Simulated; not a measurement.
Gas-phase electronic energies from the program, PBE0-D4/def2-TZVP geometries. CCSD(T)/CBS adds triple-zeta CCSD(T) − MP2 to the extrapolated MP2 energy (def2 sets, frozen cores). Double bonds are as drawn, so ΔE can hold a change between cis and trans. DFT in def2-TZVPP. B3LYP here is the variant with VWN-RPA as its local correlation; programs differ in this. For Ga outer-core shells are correlated without core-valence functions, which leaves a few kJ/mol of doubt a bond. Scalar relativity is left out up to krypton.

Consider the ligand exchange at a Ga–C bond: `C/N=[C](\C)[GaH2]` + dimethylamine → `C[N](C)[GaH2]` + `C/C=N/C`.

```csv
level,ΔE (kJ/mol),difference from CCSD(T)/CBS
r2SCAN-D4,-93.0,-1.4
ωB97X-V,-88.6,3.0
ωB97M-V,-87.2,4.4
PBE,-89.3,2.3
B3LYP,-91.6,0.0
SCS-MP2/def2-TZVPP,-95.0,-3.4
CCSD/def2-TZVPP,-92.8,-1.2
CCSD(T)/def2-TZVPP,-93.5,-1.9
HF/def2-QZVPP,-90.4,1.2
SCS-MP2/def2-QZVPP,-94.1,-2.5
CCSD(T)/CBS,-91.6,0
```

Largest T1 diagnostic among the species: 0.015.

In def2-TZVPP, CCSD(T) changes the Hartree–Fock value by −4.0 kJ/mol (the triples alone add −0.6 kJ/mol) and MP2 changes it by −6.7 kJ/mol.

CCSD(T)/CBS has its own doubt, a few kJ/mol and more with outer-core shells, so smaller differences from it don't rank the levels.

Wall times of runs on species here (10 to 13 atoms): PBE0-D4/def2-TZVPP single point (4 runs), 1.8 to 3.2 s each on 2 to 4 threads, plus one NVIDIA H100 GPU for one of the runs; PBE0-D4/def2-TZVP vibrational analysis (3 runs), 67 s to 2.8 min each on 2 to 4 threads. They ran on AMD EPYC 7R13 or Arm Neoverse V1 (where recorded). Some hosts and some GPUs were shared, and the program was a development build.
